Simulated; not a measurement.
Md, configuration [Rn] 5f13 7s2. All-electron calculation, scalar-relativistic Kohn-Sham, RPBE, spin-unpolarised, spherical densities, finite nucleus; Fermi nuclear charge, rms radius 5.89 fm (estimated from 0.836 A^(1/3) + 0.57 fm). Program: a radial shooting solver on a logarithmic mesh with Libxc functionals.

Local quantities along the radius. ELF = 1/(1 + alpha^2) is the electron localisation function; alpha = (tau - tau_W)/tau_unif compares the Pauli kinetic energy density with that of the uniform gas; r v_xc is r times the local exchange-correlation potential (hartree bohr). tau is taken from the large components.

| r (bohr) | ELF | alpha | r v_xc |
|---|---|---|---|
| 0.001114 | 1.000 | 0.02093 | -0.1998 |
| 0.001307 | 0.999 | 0.02339 | -0.2150 |
| 0.001533 | 0.999 | 0.02647 | -0.2324 |
| 0.0018 | 0.999 | 0.03040 | -0.2520 |
| 0.002112 | 0.999 | 0.03551 | -0.2737 |
| 0.002478 | 0.998 | 0.04228 | -0.2972 |
| 0.002932 | 0.997 | 0.05200 | -0.3236 |
| 0.00344 | 0.996 | 0.06496 | -0.3499 |
| 0.004037 | 0.993 | 0.08348 | -0.3768 |
| 0.004738 | 0.988 | 0.1107 | -0.4035 |
| 0.00556 | 0.977 | 0.1518 | -0.4291 |
| 0.006524 | 0.956 | 0.2156 | -0.4524 |
| 0.007656 | 0.909 | 0.3162 | -0.4723 |
| 0.009057 | 0.810 | 0.4841 | -0.4886 |
| 0.01063 | 0.656 | 0.7247 | -0.4996 |
| 0.01247 | 0.483 | 1.034 | -0.5073 |
| 0.01464 | 0.365 | 1.318 | -0.5170 |
| 0.01718 | 0.337 | 1.404 | -0.5421 |
| 0.02016 | 0.398 | 1.230 | -0.5963 |
| 0.02365 | 0.528 | 0.9458 | -0.6744 |
| 0.02798 | 0.667 | 0.7063 | -0.7609 |
| 0.03284 | 0.740 | 0.5925 | -0.8305 |
| 0.03853 | 0.738 | 0.5962 | -0.8774 |
| 0.04522 | 0.647 | 0.7386 | -0.8958 |
| 0.05307 | 0.480 | 1.041 | -0.8902 |
| 0.06227 | 0.358 | 1.339 | -0.8901 |
| 0.07308 | 0.385 | 1.263 | -0.9555 |
| 0.08645 | 0.549 | 0.9064 | -1.093 |
| 0.1014 | 0.680 | 0.6859 | -1.206 |
| 0.119 | 0.685 | 0.6789 | -1.250 |
| 0.1397 | 0.534 | 0.9350 | -1.217 |
| 0.1639 | 0.344 | 1.381 | -1.156 |
| 0.1924 | 0.366 | 1.317 | -1.224 |
| 0.2258 | 0.573 | 0.8634 | -1.402 |
| 0.2671 | 0.707 | 0.6440 | -1.523 |
| 0.3134 | 0.669 | 0.7032 | -1.500 |
| 0.3678 | 0.465 | 1.072 | -1.356 |
| 0.4316 | 0.294 | 1.551 | -1.214 |
| 0.5065 | 0.401 | 1.222 | -1.294 |
| 0.5944 | 0.604 | 0.8102 | -1.424 |
| 0.6975 | 0.630 | 0.7670 | -1.461 |
| 0.8251 | 0.538 | 0.9262 | -1.408 |
| 0.9683 | 0.461 | 1.082 | -1.338 |
| 1.136 | 0.460 | 1.084 | -1.293 |
| 1.333 | 0.498 | 1.003 | -1.253 |
| 1.565 | 0.499 | 1.003 | -1.177 |
| 1.836 | 0.417 | 1.183 | -1.054 |
| 2.155 | 0.273 | 1.631 | -0.9009 |
| 2.549 | 0.157 | 2.314 | -0.7642 |
| 2.992 | 0.145 | 2.426 | -0.6937 |
| 3.511 | 0.269 | 1.649 | -0.6982 |
| 4.12 | 0.569 | 0.8711 | -0.6929 |
| 4.835 | 0.824 | 0.4626 | -0.5940 |
| 5.673 | 0.926 | 0.2825 | -0.4841 |
| 6.658 | 0.959 | 0.2056 | -0.4909 |
| 7.876 | 0.967 | 0.1861 | -0.4698 |
| 9.242 | 0.954 | 0.2204 | -0.3195 |
| 10.85 | 0.900 | 0.3333 | -0.1957 |
| 12.73 | 0.710 | 0.6393 | -0.1070 |

On this mesh the ELF has minima near r = 0.017, 0.062, 0.16, 0.43, 1.1, 3.0 bohr, which separate the shells, and maxima near 0.033 (0.74), 0.12 (0.68), 0.27 (0.71), 0.70 (0.63), 1.6 (0.50), 7.9 (0.97).

Time and hardware: the calculation behind this took 0.24 s of wall time on one thread (processor not recorded).
